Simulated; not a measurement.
nido-B6H10 (Et for H, site b on B) (C₂H₁₄B₆). Charge 0, multiplicity 1. Geometry r2SCAN-D4/def2-SVP.

```xyz
22

B     1.684    0.474   -1.911
B     1.432    1.040   -0.279
B    -0.398   -1.040   -0.860
B     0.049    0.130    0.450
B     0.015    0.629   -1.241
B     0.620   -0.743   -2.247
C    -0.863    0.598    1.669
C    -1.681   -0.519    2.324
H     2.291    1.228   -2.624
H     1.830    2.063    0.208
H    -1.429   -1.652   -0.841
H    -1.543    1.385    1.298
H    -0.233    1.095    2.428
H    -2.304   -0.137    3.147
H    -2.355   -1.003    1.599
H    -1.031   -1.306    2.742
H    -0.792    1.440   -1.607
H     0.195   -1.171   -3.286
H     2.391    0.246   -0.791
H     1.344    0.172    0.767
H     0.120   -1.201    0.393
H     0.658   -1.730   -1.336
```

LC-ωPBE has ω = 0.4 bohr⁻¹. Another isomer (singlet) lies 0.04 eV lower at PBE0-D4/def2-TZVP; other spin states weren't run for this one.

(1) Estimate the orbital energies around the gap (eV) with PBE-D4/def2-TZVP, r2SCAN-D4/def2-TZVP, PBE0-D4/def2-SVP, PBE0-D4/def2-TZVP, LC-ωPBE/def2-TZVP.

Results:

(1) 
```json
{"orbital": "HOMO−9", "PBE-D4/def2-TZVP": "-9.72", "r2SCAN-D4/def2-TZVP": "-10.12", "PBE0-D4/def2-SVP": "-11.16", "PBE0-D4/def2-TZVP": "-11.22", "LC-ωPBE/def2-TZVP": "-14.21"}
{"orbital": "HOMO−8", "PBE-D4/def2-TZVP": "-9.30", "r2SCAN-D4/def2-TZVP": "-9.65", "PBE0-D4/def2-SVP": "-10.74", "PBE0-D4/def2-TZVP": "-10.76", "LC-ωPBE/def2-TZVP": "-13.67"}
{"orbital": "HOMO−7", "PBE-D4/def2-TZVP": "-9.20", "r2SCAN-D4/def2-TZVP": "-9.54", "PBE0-D4/def2-SVP": "-10.55", "PBE0-D4/def2-TZVP": "-10.59", "LC-ωPBE/def2-TZVP": "-13.48"}
{"orbital": "HOMO−6", "PBE-D4/def2-TZVP": "-8.76", "r2SCAN-D4/def2-TZVP": "-9.09", "PBE0-D4/def2-SVP": "-10.11", "PBE0-D4/def2-TZVP": "-10.15", "LC-ωPBE/def2-TZVP": "-13.01"}
{"orbital": "HOMO−5", "PBE-D4/def2-TZVP": "-8.47", "r2SCAN-D4/def2-TZVP": "-8.78", "PBE0-D4/def2-SVP": "-9.74", "PBE0-D4/def2-TZVP": "-9.79", "LC-ωPBE/def2-TZVP": "-12.58"}
{"orbital": "HOMO−4", "PBE-D4/def2-TZVP": "-8.35", "r2SCAN-D4/def2-TZVP": "-8.68", "PBE0-D4/def2-SVP": "-9.65", "PBE0-D4/def2-TZVP": "-9.70", "LC-ωPBE/def2-TZVP": "-12.47"}
{"orbital": "HOMO−3", "PBE-D4/def2-TZVP": "-8.09", "r2SCAN-D4/def2-TZVP": "-8.39", "PBE0-D4/def2-SVP": "-9.35", "PBE0-D4/def2-TZVP": "-9.40", "LC-ωPBE/def2-TZVP": "-12.14"}
{"orbital": "HOMO−2", "PBE-D4/def2-TZVP": "-8.00", "r2SCAN-D4/def2-TZVP": "-8.30", "PBE0-D4/def2-SVP": "-9.26", "PBE0-D4/def2-TZVP": "-9.30", "LC-ωPBE/def2-TZVP": "-12.02"}
{"orbital": "HOMO−1", "PBE-D4/def2-TZVP": "-7.86", "r2SCAN-D4/def2-TZVP": "-8.15", "PBE0-D4/def2-SVP": "-9.18", "PBE0-D4/def2-TZVP": "-9.20", "LC-ωPBE/def2-TZVP": "-11.97"}
{"orbital": "HOMO", "PBE-D4/def2-TZVP": "-6.24", "r2SCAN-D4/def2-TZVP": "-6.42", "PBE0-D4/def2-SVP": "-7.24", "PBE0-D4/def2-TZVP": "-7.27", "LC-ωPBE/def2-TZVP": "-9.79"}
{"orbital": "LUMO", "PBE-D4/def2-TZVP": "-1.94", "r2SCAN-D4/def2-TZVP": "-1.71", "PBE0-D4/def2-SVP": "-0.98", "PBE0-D4/def2-TZVP": "-1.04", "LC-ωPBE/def2-TZVP": "1.08"}
{"orbital": "LUMO+1", "PBE-D4/def2-TZVP": "-1.88", "r2SCAN-D4/def2-TZVP": "-1.68", "PBE0-D4/def2-SVP": "-0.96", "PBE0-D4/def2-TZVP": "-1.01", "LC-ωPBE/def2-TZVP": "1.11"}
{"orbital": "LUMO+2", "PBE-D4/def2-TZVP": "-0.14", "r2SCAN-D4/def2-TZVP": "0.47", "PBE0-D4/def2-SVP": "1.63", "PBE0-D4/def2-TZVP": "0.56", "LC-ωPBE/def2-TZVP": "2.33"}
{"orbital": "LUMO+3", "PBE-D4/def2-TZVP": "0.58", "r2SCAN-D4/def2-TZVP": "1.16", "PBE0-D4/def2-SVP": "2.10", "PBE0-D4/def2-TZVP": "1.32", "LC-ωPBE/def2-TZVP": "3.14"}
{"orbital": "LUMO+4", "PBE-D4/def2-TZVP": "0.59", "r2SCAN-D4/def2-TZVP": "1.26", "PBE0-D4/def2-SVP": "2.29", "PBE0-D4/def2-TZVP": "1.36", "LC-ωPBE/def2-TZVP": "3.25"}
{"orbital": "LUMO+5", "PBE-D4/def2-TZVP": "0.76", "r2SCAN-D4/def2-TZVP": "1.44", "PBE0-D4/def2-SVP": "2.43", "PBE0-D4/def2-TZVP": "1.48", "LC-ωPBE/def2-TZVP": "3.30"}
```

Wall times with 22 atoms in the input: PBE0-D4/def2-SVP single point, 3 s; LC-wPBE/def2-TZVP single point, 5.5 s; PBE-D4/def2-TZVP single point, 5.5 s; PBE0-D4/def2-TZVP single point, 7.5 s; r2SCAN-D4/def2-TZVP single point, 8.5 s. They ran on 4 threads of Arm Neoverse V2. Launch command: `dft run in.yaml --threads 4 --pin off --events-out ev --progress --plain --max-ram 4787MiB`. This isn't a like-for-like benchmark. The hosts were shared with other jobs. The program was a development build.
